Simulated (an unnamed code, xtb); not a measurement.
# Ranking isomers of C4HF4N

4 gas-phase structures of C4HF4N, from a drawn sample of its isomers (lower ones may exist). Each was relaxed with GFN2-xTB:

A. `N#C[C@H](F)C(F)=C(F)F`, a singlet
B. `N#C/C(F)=C\C(F)(F)F`, a singlet
C. `N#C/C(=C/F)C(F)(F)F`, a singlet
D. `N#C/C(F)=C(\F)C(F)F`, a singlet

Which do you expect lowest at r2SCAN-D4/def2-SVP, and how would the others follow?

Calculated order at r2SCAN-D4/def2-SVP: C (0.0), B (10.5), D (92.7), A (128.3) kJ/mol.

Energies above the lowest of each column, in kJ/mol; the last columns are at B3LYP/def2-SVP geometries and were run for some of them only (a dash: not run or not comparable):

| structure | GFN2-xTB | HF/STO-3G | r2SCAN-D4/def2-SVP | B3LYP/def2-SVP | CCSD(T)/def2-SVP + ΔMP2/def2-TZVPP |
| --- | --- | --- | --- | --- | --- |
| C | 0.0 | 0.0 | 0.0 | 0.0 | 0.0 |
| B | 7.2 | 12.4 | 10.5 | 8.6 | 6.3 |
| D | 47.1 | 56.5 | 92.7 | 83.6 | 84.9 |
| A | 60.4 | 68.0 | 128.3 | – | – |

Every level run on C puts it lowest or level with the lowest. Flexible structures stand in one conformer each, not always the lowest. C keeps a small imaginary mode. B keeps a small imaginary mode. Frequencies (GFN2-xTB) were run for B, C, D alone. ΔMP2 is the change of the MP2 energy from the smaller to the larger basis.

Over these structures GFN2-xTB departs from r2SCAN-D4/def2-SVP by 27.6 kJ/mol on average once a common shift is removed. The r2SCAN-D4/def2-SVP energy: about 1.7 s on a shared host (unnamed code, xtb 6.7.1).
